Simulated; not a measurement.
Mean bond length (Å) of eight compounds of closed-shell metals: PBE-D3(BJ) beside PBE0-D3(BJ), computed with an electronic-structure code for isolated molecules in the bases named; differences from unrounded values. The eight are the first of their class met in an unordered collection, after screening for sound electronic states; none was chosen by its value. Each level has its own optimised geometry.

```
molecule                                                                                                                                        basis  PBE0-D3(BJ)
-------------------------------------------------------------------------------------------------------------------------------------------  --------  -----------
GaClBr2, SMILES [Cl][Ga]([Br])[Br]                                                                                                           def2-SVP        2.216
Al(H)(OH)2(MeCN) (C2H6AlNO2), SMILES CC#N.[OH][AlH][OH] (of its parts, which are bonded in the computed structure), neutral, multiplicity 1  def2-SVP        1.356
Zn(Et)(SH) (C₂H₆SZn), SMILES [SH][Zn][CH2]C                                                                                                  def2-SVP        1.393
Ga(H)2(Cl)(MeCN) (C₂H₅ClGaN), SMILES CC#N.[Cl][GaH2] (of its parts, which are bonded in the computed structure), neutral, multiplicity 1     def2-SVP        1.485
Ga(Cl)2(SeH) (Cl2GaHSe), SMILES [SeH][Ga]([Cl])[Cl]                                                                                          def2-SVP        2.010
Ga(H)(Me)2 (C2H7Ga), SMILES [CH3][GaH][CH3]                                                                                                  def2-SVP        1.348
CH5AlClNO, SMILES C[NH][Al]([Cl])[OH]                                                                                                        def2-SVP        1.365
Al(Cl)(Br)(vinyl) (C₂H₃AlBrCl), SMILES C=[CH][Al]([Cl])[Br]                                                                                  def2-SVP        1.558
```

Task: Estimate the PBE-D3(BJ) values and say how PBE-D3(BJ) differs from PBE0-D3(BJ) over the set. (The exact figures need the calculation; the answer reports its results.)

Result: 
| molecule | PBE-D3(BJ) | difference |
|---|---|---|
| GaClBr2, SMILES [Cl][Ga]([Br])[Br] | 2.235 | 0.019 |
| Al(H)(OH)2(MeCN) (C2H6AlNO2), SMILES CC#N.[OH][AlH][OH] (of its parts, which are bonded in the computed structure), neutral, multiplicity 1 | 1.366 | 0.010 |
| Zn(Et)(SH) (C₂H₆SZn), SMILES [SH][Zn][CH2]C | 1.401 | 0.008 |
| Ga(H)2(Cl)(MeCN) (C₂H₅ClGaN), SMILES CC#N.[Cl][GaH2] (of its parts, which are bonded in the computed structure), neutral, multiplicity 1 | 1.495 | 0.010 |
| Ga(Cl)2(SeH) (Cl2GaHSe), SMILES [SeH][Ga]([Cl])[Cl] | 2.028 | 0.018 |
| Ga(H)(Me)2 (C2H7Ga), SMILES [CH3][GaH][CH3] | 1.357 | 0.009 |
| CH5AlClNO, SMILES C[NH][Al]([Cl])[OH] | 1.376 | 0.011 |
| Al(Cl)(Br)(vinyl) (C₂H₃AlBrCl), SMILES C=[CH][Al]([Cl])[Br] | 1.569 | 0.011 |
PBE-D3(BJ) lies below PBE0-D3(BJ) in 0 and above it in 8 of the eight; the mean signed difference is 0.012 and the largest 0.019 Å.
